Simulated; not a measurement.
Reactions of `[SiH3][SnH2][SiH3]`.

Program: an electronic-structure code. Geometries: PBE0-D4/def2-TZVP. ΔE: electronic, gas phase. CCSD(T)/CBS adds triple-zeta CCSD(T) − MP2 to the extrapolated MP2 energy (def2 sets, frozen cores). This one scheme is used for every species, atoms too. Functionals use def2-TZVPP. B3LYP here is the variant with VWN-RPA as its local correlation; programs differ in this. Open shells (•) are unrestricted, without spin–orbit coupling. Spin–orbit coupling would lower the free atoms: a little for Si; strongly for Sn. Elements past krypton have def2 core potentials. For Hf, Sn outer-core shells are correlated without core-valence functions, so the limit isn't a true one: a few kJ/mol of doubt a bond, and 10 to 20 or more in all where bonds break to atoms. Scalar relativity is left out up to krypton. Each species was taken in one conformer, which may not be the lowest.

| reaction | B3LYP-D4 (kJ/mol) | CCSD(T)/CBS(def2) (kJ/mol) |
| --- | --- | --- |
| `[SiH3][SnH2][SiH3]` + `OB(O)Cl` → `OB(Cl)O[SiH3]` + `[SiH3][SnH3]` | -58 | -54 |
| `[SiH3][SnH2][SiH3]` + H₂ → `[SiH3][SnH3]` + SiH₄ | 10 | 15 |
| `[SiH3][SnH2][SiH3]` + `[NH2][Zn][O]CF` → `F[CH2][SnH2][SiH3]` + `[NH2][Zn][O][SiH3]` | -68 | -73 |
| `[SiH3][SnH2][SiH3]` + `CB1CN1` → `CB1CN1[SiH3]` + `[SiH3][SnH3]` | -42 | -39 |
| `[SiH3][SnH2][SiH3]` + `C=C1C[SiH]1CF` → `F[CH2][SnH2][SiH3]` + `C=C1C[SiH]1[SiH3]` | 36 | 35 |
| `[SiH3][SnH2][SiH3]` + `C[O][Hf]([Cl])([Cl])[Cl]` → `[SiH3][O][Hf]([Cl])([Cl])[Cl]` + `[CH3][SnH2][SiH3]` | -137 | -148 |
| `[SiH3][SnH2][SiH3]` → 8 H• + 2 Si• + Sn• | 2907 | 2935 |
| `[SiH3][SnH2][SiH3]` + `BC1C=N1` → `[BH2][SnH2][SiH3]` + `[SiH3]C1C=N1` | 80 | 73 |
| `[SiH3][SnH2][SiH3]` + `[SiH3][NH][AlH][Cl]` → `[SiH3][NH][SnH2][SiH3]` + `[SiH3][AlH][Cl]` | 129 | 127 |
| `[SiH3][SnH2][SiH3]` + `C[SiH2][SiH](O)F` → `O[SiH](F)[SiH2][SiH3]` + `[CH3][SnH2][SiH3]` | 41 | 38 |

Largest T1 diagnostic: 0.015, for `[NH2][Zn][O][SiH3]`.

Wall-clock times of runs on species here (2 to 13 atoms): PBE0-D4/def2-TZVPP single point (24 runs), 0.05 to 13 s each on 2 to 4 threads, plus one NVIDIA H100 GPU for one of the runs; PBE0-D4/def2-TZVP vibrational analysis (19 runs), 0.15 s to 4.6 min each on 2 to 4 threads, plus one NVIDIA H100 GPU for 2 of the runs. They ran on various AMD EPYC, Arm Neoverse and Intel Xeon processors (where recorded). Some hosts and some GPUs were shared with other jobs. The program was a development build.
